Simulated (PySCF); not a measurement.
ZnCl2(OMe2)2, C4H12Cl2O2Zn (singlet state).
Cartesian coordinates in Å at the PBE0-D3(BJ)/def2-SVP level; atoms count from 1:
```xyz
21
C4H12Cl2O2Zn angstrom
Zn     1.1317    0.4014    1.0067
Cl     0.3715    0.3774    3.0579
Cl     2.9630    0.7571   -0.1353
O     -0.2639    1.6216    0.0208
C      0.0046    2.2050   -1.2354
C     -1.4739    2.0265    0.6237
H      1.0068    1.8713   -1.5349
H     -0.0027    3.3057   -1.1586
H     -0.7472    1.8887   -1.9792
H     -1.4970    3.1234    0.7409
H     -2.3368    1.7091    0.0133
H     -1.5088    1.5561    1.6151
O      0.4907   -1.4503    0.2448
C     -0.4011   -2.2815    0.9563
C      1.0946   -2.0502   -0.8811
H     -0.7289   -1.7180    1.8395
H      0.1097   -3.2026    1.2853
H     -1.2652   -2.5515    0.3252
H      1.6271   -2.9712   -0.5880
H      0.3347   -2.2971   -1.6424
H      1.8191   -1.3273   -1.2782
```

The calculation used PySCF, TDDFT B3LYP/def2-SVPD, vertical, gas phase, core orbitals frozen in the response.

Ground-to-excited transition dipoles (e·a0, same axes as the geometry; the sign carries no meaning), for the states with f of 0.002 or more among the lowest 14:

| state | E (eV) | μx | μy | μz |
| --- | --- | --- | --- | --- |
| S1 | 6.363 | 0.218 | 0.030 | -0.271 |
| S3 | 6.621 | -0.543 | -0.208 | -0.461 |
| S4 | 6.659 | -0.202 | 0.716 | -0.083 |
| S9 | 7.301 | 0.079 | 0.026 | 0.086 |
| S12 | 7.449 | -0.244 | -0.032 | 0.292 |
| S14 | 7.532 | -0.230 | -0.080 | -0.218 |

(1) What oscillator strength does each state have?

(2) What angle do the transition dipoles of S4 and S14 make?

(3) How is the summed strength of these states shared among x, y and z?

Answers

(1) f = (2/3) ΔE |μ|² with ΔE in hartree (27.2114 eV).

```tsv
state	|μ|² (au)	|μ| (D)	f
S1	0.122	0.89	0.019
S3	0.551	1.89	0.089
S4	0.560	1.90	0.091
S9	0.014	0.30	0.003
S12	0.146	0.97	0.027
S14	0.107	0.83	0.020
```

(2) |cos θ| = |μa·μb| / (|μa| |μb|) = 0.03, so θ ≈ 88° (taken between 0 and 90°, since the signs are arbitrary).

(3) (2/3) Σ ΔE μα² gives 0.084 for x, 0.092 for y and 0.073 for z, 0.248 in all.

The run took 3.4 min wall, 7.2 min CPU (with the writing of density and orbital grids) on Intel Xeon Platinum 8259CL at 2.50 GHz, 2 threads, shared host with 32 logical CPUs at a one-minute load of 29, and the process peaked at 2.0 GiB of memory.
